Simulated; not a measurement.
def2 core potentials replace the inner electrons of In, Sb.

Species: In7Sb7H20 nanodot (charge 0, multiplicity 1).

All values below come from an electronic-structure code with PBE-D3(BJ)/def2-SVP. No frequencies were computed at this level.

Input:
```yaml
crystal:
  periodic: [false, false, false]
  atoms:
    - { symbol: Sb, position_ang: [-2.429, 0.811, 0.811] }
    - { symbol: In, position_ang: [-0.809, -0.809, 2.431] }
    - { symbol: In, position_ang: [-0.809, 2.431, -0.809] }
    - { symbol: Sb, position_ang: [0.811, -2.429, 0.811] }
    - { symbol: Sb, position_ang: [0.811, 0.811, -2.429] }
    - { symbol: In, position_ang: [2.431, -0.809, -0.809] }
    - { symbol: In, position_ang: [-4.049, -0.809, -0.809] }
    - { symbol: Sb, position_ang: [-2.429, -2.429, -2.429] }
    - { symbol: In, position_ang: [-0.809, -4.049, -0.809] }
    - { symbol: In, position_ang: [-0.809, -0.809, -4.049] }
    - { symbol: Sb, position_ang: [0.811, 0.811, 4.051] }
    - { symbol: Sb, position_ang: [0.811, 4.051, 0.811] }
    - { symbol: In, position_ang: [2.431, 2.431, 2.431] }
    - { symbol: Sb, position_ang: [4.051, 0.811, 0.811] }
    - { symbol: H, position_ang: [-3.4336, 1.8156, 1.8156] }
    - { symbol: H, position_ang: [-1.8309, -1.8309, 3.4529] }
    - { symbol: H, position_ang: [-1.8309, 3.4529, -1.8309] }
    - { symbol: H, position_ang: [1.8156, -3.4336, 1.8156] }
    - { symbol: H, position_ang: [1.8156, 1.8156, -3.4336] }
    - { symbol: H, position_ang: [3.4529, -1.8309, -1.8309] }
    - { symbol: H, position_ang: [-5.0709, 0.2129, -1.8309] }
    - { symbol: H, position_ang: [-5.0709, -1.8309, 0.2129] }
    - { symbol: H, position_ang: [-3.4336, -3.4336, -3.4336] }
    - { symbol: H, position_ang: [0.2129, -5.0709, -1.8309] }
    - { symbol: H, position_ang: [-1.8309, -5.0709, 0.2129] }
    - { symbol: H, position_ang: [0.2129, -1.8309, -5.0709] }
    - { symbol: H, position_ang: [-1.8309, 0.2129, -5.0709] }
    - { symbol: H, position_ang: [-0.1936, 1.8156, 5.0556] }
    - { symbol: H, position_ang: [1.8156, -0.1936, 5.0556] }
    - { symbol: H, position_ang: [-0.1936, 5.0556, 1.8156] }
    - { symbol: H, position_ang: [1.8156, 5.0556, -0.1936] }
    - { symbol: H, position_ang: [3.4529, 3.4529, 3.4529] }
    - { symbol: H, position_ang: [5.0556, -0.1936, 1.8156] }
    - { symbol: H, position_ang: [5.0556, 1.8156, -0.1936] }
basis:
  gaussian: { orbitals: def2-svp }
hamiltonian:
  xc: pbe
  dispersion: d3bj
relax:
  max_steps: 150
  f_tol: 0.02
scf:
  lower_state_search: "off"
```

Output:

```
Functional definition: PBE
these checks for a lower state are left out or cut short: stability, starts, cluster_reference, orbital_swaps, neighbouring_geometries, increment
5584 factors; their error is unknown
mean field evaluation 1: about -82299.3426 eV, gradient 4.4e1 eV
mean field evaluation 2: about -82123.8729 eV, gradient 1.6e2 eV
mean field evaluation 4: about -82305.6340 eV, gradient 1.6e1 eV
mean field evaluation 8: about -82306.5954 eV, gradient 6.7e-1 eV
mean field evaluation 16: about -82306.5571 eV, gradient 1.8e-3 eV
mean field -82306.55711786 eV, -3024.7101846932 hartree, gradient 1.6e-6 eV, S^2 0.000000; 0 other end points of the search recorded, 0 dependent functions left out
reference -82306.55724056 eV, -3024.7101892022 hartree; 164, 164 occupied and 300, 300 virtual orbitals, 5584 factors
relax step   1: F+E_penalty+E_count = -82308.68782059 eV  Δ(F+E_penalty+E_count) = +0.000e0 eV  max|allowed force component| = 1.444e0 eV/Å  Δτ_max = 0.0000 Å  (23 SCF iters, accepted)
these checks for a lower state are left out or cut short: stability, starts, cluster_reference, orbital_swaps, neighbouring_geometries, increment
5584 factors; their error is unknown
mean field evaluation 32: about -82307.9002 eV, gradient 5.7e-5 eV
mean field -82307.90017975 eV, -3024.7595413073 hartree, gradient 1.2e-6 eV, S^2 0.000000; 0 other end points of the search recorded, 0 dependent functions left out
reference -82307.90030447 eV, -3024.7595458906 hartree; 164, 164 occupied and 300, 300 virtual orbitals, 5584 factors
relax step   2: F+E_penalty+E_count = -82310.00510043 eV  Δ(F+E_penalty+E_count) = -1.317e0 eV  max|allowed force component| = 4.302e-1 eV/Å  Δτ_max = 0.1944 Å  (26 SCF iters, accepted)
these checks for a lower state are left out or cut short: stability, starts, cluster_reference, orbital_swaps, neighbouring_geometries, increment
5584 factors; their error is unknown
mean field -82308.31425409 eV, -3024.7747582587 hartree, gradient 1.5e-6 eV, S^2 0.000000; 0 other end points of the search recorded, 0 dependent functions left out
reference -82308.31438036 eV, -3024.7747628991 hartree; 164, 164 occupied and 300, 300 virtual orbitals, 5584 factors
relax step   3: F+E_penalty+E_count = -82310.43368456 eV  Δ(F+E_penalty+E_count) = -4.286e-1 eV  max|allowed force component| = 1.694e-1 eV/Å  Δτ_max = 0.1926 Å  (21 SCF iters, accepted)
these checks for a lower state are left out or cut short: stability, starts, cluster_reference, orbital_swaps, neighbouring_geometries, increment
5584 factors; their error is unknown
mean field -82308.40540587 eV, -3024.7781080246 hartree, gradient 2.9e-6 eV, S^2 0.000000; 0 other end points of the search recorded, 0 dependent functions left out
reference -82308.40553287 eV, -3024.7781126918 hartree; 164, 164 occupied and 300, 300 virtual orbitals, 5584 factors
relax step   4: F+E_penalty+E_count = -82310.49700611 eV  Δ(F+E_penalty+E_count) = -6.332e-2 eV  max|allowed force component| = 6.489e-2 eV/Å  Δτ_max = 0.0886 Å  (20 SCF iters, accepted)
these checks for a lower state are left out or cut short: stability, starts, cluster_reference, orbital_swaps, neighbouring_geometries, increment
5584 factors; their error is unknown
mean field -82308.43488444 eV, -3024.7791913422 hartree, gradient 2.1e-6 eV, S^2 0.000000; 0 other end points of the search recorded, 0 dependent functions left out
reference -82308.43501196 eV, -3024.7791960284 hartree; 164, 164 occupied and 300, 300 virtual orbitals, 5584 factors
relax step   5: F+E_penalty+E_count = -82310.51833136 eV  Δ(F+E_penalty+E_count) = -2.133e-2 eV  max|allowed force component| = 4.667e-2 eV/Å  Δτ_max = 0.1012 Å  (20 SCF iters, accepted)
these checks for a lower state are left out or cut short: stability, starts, cluster_reference, orbital_swaps, neighbouring_geometries, increment
5584 factors; their error is unknown
mean field evaluation 64: about -82308.4145 eV, gradient 3.1e-4 eV
mean field -82308.41449598 eV, -3024.7784420801 hartree, gradient 1.4e-6 eV, S^2 0.000000; 0 other end points of the search recorded, 0 dependent functions left out
reference -82308.41462298 eV, -3024.7784467474 hartree; 164, 164 occupied and 300, 300 virtual orbitals, 5584 factors
relax step   6: F+E_penalty+E_count = -82310.50059917 eV  Δ(F+E_penalty+E_count) = +1.773e-2 eV  max|allowed force component| = 1.854e-1 eV/Å  Δτ_max = 0.1290 Å  (20 SCF iters, rejected (line search))
these checks for a lower state are left out or cut short: stability, starts, cluster_reference, orbital_swaps, neighbouring_geometries, increment
5584 factors; their error is unknown
mean field -82308.43652982 eV, -3024.7792518088 hartree, gradient 2.5e-6 eV, S^2 0.000000; 0 other end points of the search recorded, 0 dependent functions left out
reference -82308.43665731 eV, -3024.7792564941 hartree; 164, 164 occupied and 300, 300 virtual orbitals, 5584 factors
relax step   7: F+E_penalty+E_count = -82310.52952018 eV  Δ(F+E_penalty+E_count) = -1.119e-2 eV  max|allowed force component| = 2.157e-2 eV/Å  Δτ_max = 0.0645 Å  (20 SCF iters, accepted)
these checks for a lower state are left out or cut short: stability, starts, cluster_reference, orbital_swaps, neighbouring_geometries, increment
5584 factors; their error is unknown
mean field -82308.43353785 eV, -3024.7791418560 hartree, gradient 1.7e-6 eV, S^2 0.000000; 0 other end points of the search recorded, 0 dependent functions left out
reference -82308.43366539 eV, -3024.7791465428 hartree; 164, 164 occupied and 300, 300 virtual orbitals, 5584 factors
relax step   8: F+E_penalty+E_count = -82310.52638726 eV  Δ(F+E_penalty+E_count) = +3.133e-3 eV  max|allowed force component| = 1.208e-1 eV/Å  Δτ_max = 0.0358 Å  (20 SCF iters, rejected (line search))
these checks for a lower state are left out or cut short: stability, starts, cluster_reference, orbital_swaps, neighbouring_geometries, increment
5584 factors; their error is unknown
mean field -82308.43828383 eV, -3024.7793162674 hartree, gradient 1.8e-6 eV, S^2 0.000000; 0 other end points of the search recorded, 0 dependent functions left out
reference -82308.43841138 eV, -3024.7793209550 hartree; 164, 164 occupied and 300, 300 virtual orbitals, 5584 factors
relax step   9: F+E_penalty+E_count = -82310.53002159 eV  Δ(F+E_penalty+E_count) = -5.014e-4 eV  max|allowed force component| = 1.218e-2 eV/Å  Δτ_max = 0.0179 Å  (20 SCF iters, accepted)
Total energy: -82310.53014915 eV, -3024.8561909001 hartree
Atom 0 at    -2.475803     0.683941     0.683944 Å, force     0.002635     0.003469     0.003468 eV/Å
Atom 1 at    -0.951126    -0.954503     2.418884 Å, force    -0.004535     0.003604     0.002323 eV/Å
Atom 2 at    -0.951127     2.418881    -0.954502 Å, force    -0.004537     0.002326     0.003602 eV/Å
Atom 3 at     0.690082    -2.475200     0.684410 Å, force     0.005779    -0.004504     0.000410 eV/Å
Atom 4 at     0.690083     0.684408    -2.475199 Å, force     0.005777     0.000409    -0.004503 eV/Å
Atom 5 at     2.427306    -0.954286    -0.954285 Å, force    -0.001511    -0.000897    -0.000898 eV/Å
Atom 6 at    -4.393641    -0.908428    -0.908429 Å, force    -0.011741    -0.005419    -0.005415 eV/Å
Atom 7 at    -2.324509    -2.323653    -2.323653 Å, force    -0.007539    -0.007098    -0.007100 eV/Å
Atom 8 at    -0.907384    -4.391506    -0.906897 Å, force    -0.005547    -0.002182    -0.005444 eV/Å
Atom 9 at    -0.907384    -0.906897    -4.391506 Å, force    -0.005545    -0.005446    -0.002183 eV/Å
Atom 10 at     0.856838     0.862315     3.872215 Å, force     0.001625    -0.000937    -0.001487 eV/Å
Atom 11 at     0.856839     3.872211     0.862316 Å, force     0.001621    -0.001431    -0.000933 eV/Å
Atom 12 at     2.713800     2.705067     2.705069 Å, force     0.003942     0.004326     0.004322 eV/Å
Atom 13 at     3.882048     0.856150     0.856150 Å, force     0.000600     0.002842     0.002846 eV/Å
Atom 14 at    -3.264902     1.767917     1.767920 Å, force     0.000489    -0.002162    -0.002163 eV/Å
Atom 15 at    -1.781700    -1.787402     3.706569 Å, force     0.001604     0.001177    -0.001573 eV/Å
Atom 16 at    -1.781699     3.706567    -1.787400 Å, force     0.001603    -0.001574     0.001177 eV/Å
Atom 17 at     1.770681    -3.267066     1.770105 Å, force    -0.003573     0.001284    -0.005672 eV/Å
Atom 18 at     1.770683     1.770104    -3.267066 Å, force    -0.003574    -0.005671     0.001285 eV/Å
Atom 19 at     3.709807    -1.789680    -1.789679 Å, force     0.002150     0.000744     0.000745 eV/Å
Atom 20 at    -5.144020     0.278139    -1.937918 Å, force     0.004672     0.000781     0.000749 eV/Å
Atom 21 at    -5.144022    -1.937919     0.278135 Å, force     0.004671     0.000750     0.000780 eV/Å
Atom 22 at    -3.320870    -3.320460    -3.320459 Å, force     0.012178     0.010132     0.010132 eV/Å
Atom 23 at     0.270279    -5.146535    -1.942497 Å, force     0.004047     0.003406     0.002709 eV/Å
Atom 24 at    -1.932782    -5.131886     0.288478 Å, force    -0.004398    -0.002307     0.002597 eV/Å
Atom 25 at     0.270277    -1.942497    -5.146535 Å, force     0.004047     0.002710     0.003405 eV/Å
Atom 26 at    -1.932782     0.288480    -5.131885 Å, force    -0.004398     0.002597    -0.002307 eV/Å
Atom 27 at    -0.018408     1.799106     5.020761 Å, force    -0.000207    -0.002339     0.001747 eV/Å
Atom 28 at     1.766497    -0.002155     5.050372 Å, force     0.001633     0.003704     0.000897 eV/Å
Atom 29 at    -0.018397     5.020772     1.799097 Å, force    -0.000232     0.001718    -0.002317 eV/Å
Atom 30 at     1.766487     5.050382    -0.002146 Å, force     0.001658     0.000870     0.003679 eV/Å
Atom 31 at     3.717317     3.707637     3.707638 Å, force    -0.005270    -0.005235    -0.005233 eV/Å
Atom 32 at     5.045466    -0.012894     1.780291 Å, force     0.000938     0.001260    -0.000908 eV/Å
Atom 33 at     5.045467     1.780290    -0.012897 Å, force     0.000937    -0.000905     0.001263 eV/Å
Dipole moment:     1.008664     1.001476     1.001484 e Å
Checks for a lower state left out: stability, starts, cluster_reference, orbital_swaps, neighbouring_geometries, increment
```

Cost: roughly 13 core-minutes.
